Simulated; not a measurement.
`CB(N)O` + H₂ → `CBO` + NH₃  (hydrogenolysis of a B–N bond)

Program: an electronic-structure code. Geometries: PBE0-D4/def2-TZVP. ΔE: electronic, gas phase. CCSD(T)/CBS is the MP2 limit (def2-TZVPP, def2-QZVPP) plus CCSD(T) − MP2 in def2-TZVPP, frozen cores. This one scheme is used for every species. Functionals use def2-TZVPP. One conformer a species, not always the lowest.

| species | CAM-B3LYP energy (Eh) |
| --- | --- |
| `CB(N)O` | -196.65380 |
| H₂ | -1.17158 |
| `CBO` | -141.23531 |
| NH₃ | -56.55755 |

(1) Work out ΔE.

Largest T1 diagnostic among the species: 0.012.

Results:

(1) ΔE = (-141.23531) + (-56.55755) − (-196.65380) − (-1.17158) = 0.03252 Eh = +20.4 kcal/mol. CCSD(T)/CBS gives +20.7 kcal/mol.

In def2-TZVPP, CCSD(T) changes the Hartree–Fock value by +2.8 kcal/mol (the triples alone add +0.7 kcal/mol) and MP2 changes it by +4.0 kcal/mol. The D4 term adds +1.6 kcal/mol with B3LYP and +0.9 kcal/mol with PBE0; it sums over pairs of atoms, weighted by their polarisabilities, and B3LYP, whose exchange is more repulsive, gets the larger term. Leaving LDA and LC-ωPBE aside and taking each functional with its dispersion term where it has one, the values, not all of them listed here, spread over 1.8 kcal/mol, from B2PLYP to r2SCAN-D4. LDA lies +3.7 kcal/mol from PBE without D4.

B3LYP here is the variant with VWN-RPA as its local correlation; programs differ in this.

Wall times of runs on species here (2 to 10 atoms): PBE0-D4/def2-TZVPP single point (4 runs), 0.05 to 2.5 s each; PBE0-D4/def2-TZVP vibrational analysis (4 runs), 0.15 s to 2.7 min each. They ran on 2 threads of AMD EPYC 7R13 (where recorded). Some hosts were shared, and the program was a development build.
